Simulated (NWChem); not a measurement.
```tsv
	SMILES	formula	geometry optimised at
A	[Ga]([Br])([F])[Br]	GaBr2F	PBE-D3(BJ)/def2-SVP
B	[NH2][Sn][Cl]	SnNH2Cl, singlet	PBE-D3(BJ)/def2-SVP
C	[OH][Al]([OH])[F]	AlH2O2F	B3LYP/6-31G* (spherical d)
D	[SiH3][SnH]	SnSiH4, singlet	PBE0/def2-SVP
```

Q: Rank by dipole moment, lowest first, as NWChem gives it at Hartree-Fock/def2-TZVP; def2 core potentials past Kr. Flexible species stand in one conformer each, which need not be the lowest.

A: D (0.92 D), A (1.20 D), C (1.96 D), B (3.52 D)
